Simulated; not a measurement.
Ligand exchange: GeH2Cl2 + C2H5I → GeH3Cl + C2H4ClI

Species: GeH2Cl2 `[Cl][GeH2][Cl]`, singlet; C2H5I (iodoethane) `CCI`, singlet; GeH3Cl (chlorogermane) `[Cl][GeH3]`, singlet; C2H4ClI `CC(Cl)I`, singlet. The partners trade Cl for H: Ge–Cl and C–H bonds give way to Ge–H and C–Cl.

Shapes, held fixed at every level: PBE0-D4/def2-TZVP. Programs: an electronic-structure code. The zero-point and thermal change to 298 K, harmonic and unscaled (PBE0-D4/def2-TZVP), is -8.6 kJ/mol.

```csv
level,kind,ΔH(298 K) (kJ/mol),less CCSD(T)/def2-TZVPP,core time (sum over the molecules)
HF/def2-TZVPP,Hartree–Fock,+154.4,+20.1,–
SPW92/def2-TZVPP,LDA,+119.9,-14.4,10 s
PBE-D4/def2-TZVPP,GGA,+127.4,-6.9,20 s
BHLYP-D4/def2-TZVPP,global hybrid,+141.5,+7.2,27 s
r2SCAN0-D4/def2-TZVPP,global hybrid,+139.4,+5.1,39 s
wB97M-V/def2-TZVPP,range-separated hybrid,+134.8,+0.5,87 s
wB97X-V/def2-TZVPP,range-separated hybrid,+134.1,-0.2,60 s
CCSD(T)/def2-TZVPP,coupled cluster or CI,+134.3,0.0,10 min
```

The highest level, CCSD(T)/def2-TZVPP, gives ΔH(298 K) = +134.3 kJ/mol; the levels span +119.9 to +154.4. The column of differences is taken from that level and isn't an error. No measured value is set beside it here. For atoms past krypton def2 sets carry core potentials with scalar relativity. Relativity is left out for Ge. Outer-core shells of Ge, I are correlated, in sets that cover them unevenly. Core time is wall time times threads, on shared x86 and Arm servers, and rough.

Cost: 32 timed runs behind this (inputs of 5 to 8 atoms) needed 0.55 s to 1.7 min of wall time each (median 3.9 s), on 2 to 4 threads of Arm Neoverse V2 (where recorded). Of these: PBE-D4/def2-TZVPP single point (4 runs), 1 to 2.2 s each; PBE0-D4/def2-TZVP vibrational analysis (4 runs), 14 to 94 s each. The times give a sense of scale, and aren't a controlled comparison. Some hosts were shared, and the program was a development build.
